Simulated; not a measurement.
Ideal-gas functions of FH2OSn (`[OH][SnH][F]`) radical at 600 K and 1 bar, from a frequency run at PBE0-D4/def2-TZVP.

Molar mass 155.72 g/mol, point group C1 (symmetry number 1), electronic degeneracy 2, moments of inertia 47.036, 85.065, 127.026 u Å². Harmonic wavenumbers (cm⁻¹, unscaled): 138, 246, 471, 496, 594, 617, 815, 1731, 3874.

Use S(trans) = R[1.5 ln M + 2.5 ln T − 1.1517]; rotational temperatures θ = 24.2544 K / I; S(rot) = R[ln(√π/σ · √(T³/θAθBθC)) + 1.5]; for each mode x = 1.438777 ν̃/T, S = R[x/(eˣ − 1) − ln(1 − e⁻ˣ)] and H = RT x/(eˣ − 1); 1 cm⁻¹ = 0.0119627 kJ/mol; R = 8.31446 J/(mol·K).

Question: By hand: the entropy, in J/(mol·K).

Answer: Translation 186.3. Rotation: θ = 0.5157, 0.2851, 0.1909 K, giving 111.9. Vibration, mode by mode: 17.55, 12.82, 7.73, 7.35, 6.04, 5.78, 3.95, 0.68, 0.01, in all 61.9. Electronic 5.8. Sum 365.9 J/(mol·K).

Question: By hand: H − E and G − E in kJ/mol, counted from the electronic energy.

Answer: Zero-point energy ½ × 8982 × 0.0119627 = 53.7; thermal vibration 19.5; translation, rotation and pV give 4 RT = 20.0. H − E = 93.2 kJ/mol, and G − E = 93.2 − 600 × 365.9/1000 = -126.3 kJ/mol.

Vibration gives 17 % of the entropy, 17.5 J/(mol·K) of it from the mode under 150 cm⁻¹: soft modes count most, and the harmonic formula is weakest for them. The sum counts one conformer and one mirror image; others add a mixing term.

Wall times of runs on this molecule (5 atoms): PBE0-D4/def2-TZVP relaxation, 24 s; PBE0-D4/def2-TZVP vibrational analysis, 61 s. They ran on 2 threads (processor not recorded). The program was a development build.
